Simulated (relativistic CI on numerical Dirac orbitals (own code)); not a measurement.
Slater and spin-orbit integrals, Rg73+

These numbers are calculated, not measured: Dirac-Coulomb-Breit CI, orbitals from a KLI potential per configuration, QED by a radiative potential, unscaled Slater integrals (own radial code, finite nucleus).

Slater integrals F^k, G^k are unscaled and averaged over j, outside the closed core [Ar] 3d10; ζ comes from projecting the Hamiltonian with its Breit term on Σ l·s of the shell.

- 4s²4p⁶4d²: F^2(4d,4d) = 420910, F^4(4d,4d) = 286710, ζ(4d) = 499750 cm⁻¹; <r>(4d) = 0.2347, <r^2>(4d) = 0.06322 (bohr units).
- 4s²4p⁶4d4f: ζ(4d) = 499360, F^2(4d,4f) = 427300, F^4(4d,4f) = 275850, G^1(4d,4f) = 398700, G^3(4d,4f) = 286100, G^5(4d,4f) = 213690, ζ(4f) = 113380 cm⁻¹; <r>(4d) = 0.2348, <r^2>(4d) = 0.06329, <r>(4f) = 0.2134, <r^2>(4f) = 0.0512 (bohr units).
- 4s²4p⁵4d³: ζ(4p) = 4.6771e+06, F^2(4d,4d) = 420900, F^4(4d,4d) = 286700, F^2(4p,4d) = 419280, G^1(4p,4d) = 509810, G^3(4p,4d) = 326950, ζ(4d) = 498990 cm⁻¹; <r>(4p) = 0.2325, <r^2>(4p) = 0.06179, <r>(4d) = 0.2347, <r^2>(4d) = 0.06322 (bohr units).

(1) Give the Racah parameters of the d shell in 4s²4p⁶4d².

Averages of the first 10 configurations, taken without configuration mixing, which lowers the lowest level and can move excited configurations by several eV; other configurations of the list can lie among them:

| Configuration | Parity | States | Average energy above the lowest level (eV) |
| --- | --- | --- | --- |
| 4s²4p⁶4d² | even | 45 | 193.5 |
| 4s²4p⁶4d4f | odd | 140 | 642.2 |
| 4s²4p⁵4d³ | odd | 720 | 891.8 |
| 4s²4p⁵4d²4f | even | 3780 | 1336.3 |
| 4s4p⁶4d³ | even | 240 | 1709.1 |
| 4s4p⁶4d²4f | odd | 1260 | 2153.6 |
| 4s²4p⁶4f5s | odd | 28 | 2100.2 |
| 4s²4p⁶4d5s | even | 20 | 1652.8 |
| 4s²4p⁶4d5p | odd | 60 | 2021.9 |
| 4s²4p⁶4f² | even | 91 | 1096.0 |

Answers

(1) B = F²/49 − 5F⁴/441 = 5339 cm⁻¹ and C = 35F⁴/441 = 22755 cm⁻¹.

Time and hardware: the calculation behind this took 2.2 s of wall time on one thread of Arm Neoverse N1. The host was shared with other jobs, which can slow a run.
